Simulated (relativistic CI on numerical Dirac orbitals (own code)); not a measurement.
Inner-shell lines of Cd33+

Method of calculation: Dirac-Coulomb-Breit CI, KLI orbitals optimised for each configuration, a model potential for QED, valence Slater integrals scaled by 0.9 (own radial code, finite nucleus).

Configuration list (outside the closed core 1s2 2s2): 2p6 3s2 3p3, 2p5 3s2 3p3 3d, 2p5 3s2 3p3 4s, 2p5 3s2 3p3 4d, 2p6 3s 3p4, 2p5 3s 3p4 4s. Levels of other configurations are missing.

The table holds the strongest lines. The upper levels have an inner-shell vacancy. Auger decay, open to those above the ionisation limit, is not computed, and radiative decays to configurations outside the model are missing too. Absolute energies can be off by a few tenths of a per cent, and at this charge the scaling can make term splittings too narrow, so close lines can change order. LS names give the leading component, which can be well under half, for lower levels too. Brackets number the levels in order of energy.

```
  λ (Å)                        Upper                    Lower   A (s⁻¹)  gA (s⁻¹)
3.66259   2p5 3s2 3p3 3d 2F_7/2 [98]  2p6 3s2 3p3 2D°_5/2 [3]  6.31e+13  5.05e+14
3.66231   2p5 3s2 3p3 3d 2D_3/2 [38]  2p6 3s2 3p3 2P°_3/2 [1]  1.38e+14  5.51e+14
3.66032   2p5 3s2 3p3 3d 2F_5/2 [41]  2p6 3s2 3p3 2P°_3/2 [1]  1.30e+14  7.77e+14
3.65715  2p5 3s2 3p3 3d 2D_5/2 [139]  2p6 3s2 3p3 2P°_3/2 [5]  2.58e+14  1.55e+15
3.65657   2p5 3s2 3p3 3d 4P_1/2 [46]  2p6 3s2 3p3 2P°_3/2 [1]  2.61e+14  5.22e+14
 3.6563   2p5 3s2 3p3 3d 2F_5/2 [97]  2p6 3s2 3p3 4S°_3/2 [2]  1.56e+14  9.36e+14
3.65629  2p5 3s2 3p3 3d 2D_3/2 [113]  2p6 3s2 3p3 2P°_1/2 [4]  1.70e+14  6.80e+14
3.65613  2p5 3s2 3p3 3d 2F_7/2 [106]  2p6 3s2 3p3 2D°_5/2 [3]  1.13e+14  9.07e+14
 3.6547  2p5 3s2 3p3 3d 2D_5/2 [107]  2p6 3s2 3p3 2D°_5/2 [3]  9.58e+13  5.75e+14
3.65458  2p5 3s2 3p3 3d 2P_1/2 [114]  2p6 3s2 3p3 2P°_1/2 [4]  2.94e+14  5.89e+14
3.65435   2p5 3s2 3p3 3d 2P_3/2 [99]  2p6 3s2 3p3 4S°_3/2 [2]  1.28e+14  5.10e+14
3.65345  2p5 3s2 3p3 3d 2P_3/2 [108]  2p6 3s2 3p3 2D°_5/2 [3]  1.30e+14  5.19e+14
3.65193  2p5 3s2 3p3 3d 2P_1/2 [102]  2p6 3s2 3p3 4S°_3/2 [2]  2.46e+14  4.91e+14
3.65158  2p5 3s2 3p3 3d 2D_5/2 [109]  2p6 3s2 3p3 2D°_5/2 [3]  1.53e+14  9.19e+14
3.64891  2p5 3s2 3p3 3d 2D_3/2 [141]  2p6 3s2 3p3 2P°_3/2 [5]  2.35e+14  9.38e+14
3.64699  2p5 3s2 3p3 3d 2F_7/2 [112]  2p6 3s2 3p3 2D°_5/2 [3]  1.04e+14  8.35e+14
3.64424  2p5 3s2 3p3 3d 2S_1/2 [142]  2p6 3s2 3p3 2P°_3/2 [5]  2.16e+14  4.33e+14
 3.4826  2p5 3s2 3p3 3d 2D_5/2 [175]  2p6 3s2 3p3 2D°_5/2 [3]  9.66e+13  5.79e+14
3.48184  2p5 3s2 3p3 3d 4F_3/2 [170]  2p6 3s2 3p3 4S°_3/2 [2]  9.80e+13  3.92e+14
3.47876  2p5 3s2 3p3 3d 4P_5/2 [150]  2p6 3s2 3p3 2P°_3/2 [1]  1.53e+14  9.18e+14
3.47824  2p5 3s2 3p3 3d 2F_7/2 [177]  2p6 3s2 3p3 2D°_5/2 [3]  1.54e+14  1.23e+15
3.47787  2p5 3s2 3p3 3d 2D_3/2 [151]  2p6 3s2 3p3 2P°_3/2 [1]  1.54e+14  6.15e+14
3.47451  2p5 3s2 3p3 3d 4P_1/2 [153]  2p6 3s2 3p3 2P°_3/2 [1]  2.25e+14  4.49e+14
3.47347  2p5 3s2 3p3 3d 2D_3/2 [192]  2p6 3s2 3p3 2P°_1/2 [4]  1.17e+14  4.66e+14
3.46963  2p5 3s2 3p3 3d 2P_3/2 [187]  2p6 3s2 3p3 2D°_5/2 [3]  1.12e+14  4.49e+14
3.46661  2p5 3s2 3p3 3d 2G_7/2 [191]  2p6 3s2 3p3 2D°_5/2 [3]  5.72e+13  4.57e+14
 3.4665  2p5 3s2 3p3 3d 2P_3/2 [213]  2p6 3s2 3p3 2P°_3/2 [5]  1.58e+14  6.32e+14
3.46463  2p5 3s2 3p3 3d 2D_5/2 [214]  2p6 3s2 3p3 2P°_3/2 [5]  1.72e+14  1.03e+15
3.45992  2p5 3s2 3p3 3d 2F_5/2 [194]  2p6 3s2 3p3 2D°_5/2 [3]  8.21e+13  4.92e+14
2.89967  2p5 3s2 3p3 4d 2F_7/2 [339]  2p6 3s2 3p3 2D°_5/2 [3]  6.51e+13  5.21e+14
2.89846  2p5 3s2 3p3 4d 2D_5/2 [328]  2p6 3s2 3p3 4S°_3/2 [2]  6.76e+13  4.06e+14
2.89767  2p5 3s2 3p3 4d 2D_5/2 [273]  2p6 3s2 3p3 2P°_3/2 [1]  7.61e+13  4.57e+14
2.89761  2p5 3s2 3p3 4d 2P_3/2 [343]  2p6 3s2 3p3 2D°_5/2 [3]  9.60e+13  3.84e+14
2.88959  2p5 3s2 3p3 4d 2D_5/2 [427]  2p6 3s2 3p3 2P°_3/2 [5]  6.71e+13  4.03e+14
2.88475  2p5 3s2 3p3 4d 2F_7/2 [375]  2p6 3s2 3p3 2D°_5/2 [3]  4.88e+13  3.91e+14
```

The run behind this took 1 s of wall time on one thread (processor not recorded).
